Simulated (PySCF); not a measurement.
# [Lu(COT)2]− at several levels of theory

Computed with PySCF 2.14.0 (density fitting, no spin-orbit coupling) at the geometry relaxed with B3LYP:

```xyz
33
[Lu(COT)2]− (singlet in the valence; each metal's 4f electrons, 14 of them, lie in its core potential, out of spins and levels)
Lu    0.0000    0.0000    0.0000
C     1.7874    0.4805    1.9169
C     0.9241    1.6036    1.9169
C    -0.4805    1.7874    1.9169
C    -1.6036    0.9241    1.9169
C    -1.7874   -0.4805    1.9169
C    -0.9241   -1.6036    1.9169
C     0.4805   -1.7874    1.9169
C     1.6036   -0.9241    1.9169
H     2.8396    0.7633    1.8102
H     1.4682    2.5476    1.8102
H    -0.7633    2.8396    1.8102
H    -2.5476    1.4682    1.8102
H    -2.8396   -0.7633    1.8102
H    -1.4682   -2.5476    1.8102
H     0.7633   -2.8396    1.8102
H     2.5476   -1.4682    1.8102
C     1.7874   -0.4805   -1.9169
C     0.9241   -1.6036   -1.9169
C    -0.4805   -1.7874   -1.9169
C    -1.6036   -0.9241   -1.9169
C    -1.7874    0.4805   -1.9169
C    -0.9241    1.6036   -1.9169
C     0.4805    1.7874   -1.9169
C     1.6036    0.9241   -1.9169
H     2.8396   -0.7633   -1.8102
H     1.4682   -2.5476   -1.8102
H    -0.7633   -2.8396   -1.8102
H    -2.5476   -1.4682   -1.8102
H    -2.8396    0.7633   -1.8102
H    -1.4682    2.5476   -1.8102
H     0.7633    2.8396   -1.8102
H     2.5476    1.4682   -1.8102
```

| level | basis | state | HOMO (eV) | gap (eV) | charge on Lu1 (e) | population of f-type functions on Lu1 (polarisation alone where 4f lies in the core) | dipole about the centre of mass (D) | largest force component (eV/Å) |
| --- | --- | --- | --- | --- | --- | --- | --- | --- |
| B3LYP | Lu lcecp-1-SVP with ECP60, C def2-SVP, H def2-SVP | singlet | -0.64 | 3.79 | 0.24 | 0.06 | 0.00 | 0.00 |
| PBE | the same | singlet | -0.07 | 2.54 | 0.20 | 0.06 | 0.00 | 0.26 |
| BP86 | the same | singlet | -0.16 | 2.52 | 0.16 | 0.06 | 0.00 | 0.29 |
| r2SCAN | the same | singlet | -0.23 | 2.88 | 0.56 | 0.05 | 0.00 | 0.06 |

In the lcecp rows the 4f levels are missing from HOMO and gap, and the state counts the valence alone.

Charges are Mulliken's, which hang on the basis. The relaxation used the grid (50, 194), these runs (75, 302) or, all-electron (x2c bases, spin-free X2C Hamiltonian), (99, 590).

What does M06-L with Lu lcecp-1-SVP with ECP60, C def2-SVP, H def2-SVP give here?

state singlet, HOMO (eV) -0.24, gap (eV) 2.75, charge on Lu1 (e) 0.75, population of f-type functions on Lu1 (polarisation alone where 4f lies in the core) 0.05, dipole about the centre of mass (D) 0.00, largest force component (eV/Å) 0.14. Time: 83 s on 8 threads of Arm Neoverse V1, with other jobs on the host, from an already converged density.

In the first row's basis the gap widens with exact exchange: 2.5 to 2.9 eV for BP86, PBE, M06-L, r2SCAN (none); 3.8 eV for B3LYP (a fixed share).

An lcecp potential fixes the number of 4f electrons, so in runs with it no electron can move into or out of that shell.
